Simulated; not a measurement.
Consider the redistribution: `F[CH](F)[GeH3]` + `[SiH3][Se][GeH3]` → `[GeH3][Se][GeH3]` + `FC(F)[SiH3]`.

Isolated molecules relaxed with PBE0-D4/def2-TZVP; ΔE leaves out vibrations. CCSD(T)/CBS is the MP2 limit (def2-TZVPP, def2-QZVPP) plus CCSD(T) − MP2 in def2-TZVPP, frozen cores. Functionals use def2-TZVPP. B3LYP here is the variant with VWN-RPA as its local correlation; programs differ in this. For Ge, Se outer-core shells are correlated without core-valence functions, which leaves a few kJ/mol of doubt a bond. Scalar relativity is left out up to krypton.

Is it downhill or uphill in electronic energy at CCSD(T)/CBS, and by how much? (Best estimate.)

The program gave: Nearly level: ΔE = -0.01 eV.

What do these levels give: r2SCAN-D4, B3LYP-D4, B3LYP, RPA@PBE/def2-TZVPP, HF/def2-TZVPP, HF/def2-QZVPP? (Best estimate.)

The program gave: r2SCAN-D4 -0.02, B3LYP-D4 -0.06, B3LYP -0.06, RPA@PBE/def2-TZVPP -0.03, HF/def2-TZVPP -0.11, HF/def2-QZVPP -0.11 eV.

Largest T1 diagnostic among the species: 0.012.

In def2-TZVPP, CCSD(T) changes the Hartree–Fock value by +0.08 eV (the triples alone add +0.01 eV) and MP2 changes it by +0.09 eV. At CCSD(T), def2-SVP lies −0.04 eV from the extrapolated value and def2-TZVPP −0.01 eV. Leaving LDA and LC-ωPBE aside and taking each functional with its dispersion term where it has one, the values, not all of them listed here, spread over 0.06 eV, from BHLYP-D4 to B97M-V.

Wall-clock times of runs on species here (8 to 9 atoms): LC-wPBE/def2-TZVPP single point (2 runs), 1.9 to 2.9 s each on 2 threads; PBE0-D4/def2-TZVP vibrational analysis (4 runs), 77 s to 2.4 min each on 2 to 4 threads. They ran on various AMD EPYC, Arm Neoverse and Intel Xeon processors. The hosts were shared, and the program was a development build.
